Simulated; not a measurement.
Ideal-gas functions of CH3ClFOSTa, SMILES `C[O][Ta]([F])(=[S])[Cl]` at 800 K and 1 bar, from a frequency run at PBE0-D4/def2-TZVP.

Molar mass 298.5 g/mol, point group C1 (symmetry number 1), electronic degeneracy 1, moments of inertia 322.729, 415.133, 471.852 u Å². Harmonic wavenumbers (cm⁻¹, unscaled): 73, 90, 91, 135, 140, 188, 222, 263, 404, 551, 583, 679, 1165, 1178, 1186, 1471, 1485, 1487, 3045, 3132, 3136.

Use S(trans) = R[1.5 ln M + 2.5 ln T − 1.1517]; rotational temperatures θ = 24.2544 K / I; S(rot) = R[ln(√π/σ · √(T³/θAθBθC)) + 1.5]; for each mode x = 1.438777 ν̃/T, S = R[x/(eˣ − 1) − ln(1 − e⁻ˣ)] and H = RT x/(eˣ − 1); 1 cm⁻¹ = 0.0119627 kJ/mol; R = 8.31446 J/(mol·K).

**Question.** By hand: the entropy, in J/(mol·K).

**Answer.** Translation 200.4. Rotation: θ = 0.0752, 0.0584, 0.0514 K, giving 135.5. Vibration, mode by mode: 25.20, 23.46, 23.37, 20.10, 19.80, 17.37, 16.00, 14.62, 11.15, 8.72, 8.29, 7.15, 3.54, 3.47, 3.43, 2.29, 2.25, 2.24, 0.23, 0.20, 0.20, in all 213.1. Electronic 0.0. Sum 549.0 J/(mol·K).

**Question.** By hand: H − E and G − E in kJ/mol, counted from the electronic energy.

**Answer.** Zero-point energy ½ × 20704 × 0.0119627 = 123.8; thermal vibration 72.2; translation, rotation and pV give 4 RT = 26.6. H − E = 222.6 kJ/mol, and G − E = 222.6 − 800 × 549.0/1000 = -216.6 kJ/mol.

Vibration gives 39 % of the entropy, 111.9 J/(mol·K) of it from the modes under 150 cm⁻¹: soft modes count most, and the harmonic formula is weakest for them. The sum counts one conformer and one mirror image; others add a mixing term.

Wall times of runs on this molecule (9 atoms): PBE0-D4/def2-TZVP relaxation, 31 s; PBE0-D4/def2-TZVP vibrational analysis, 2.1 min. They ran on one NVIDIA H100 GPU, with 2 threads of AMD EPYC 7R13. The hosts and some GPUs were shared with other jobs. The program was a development build.
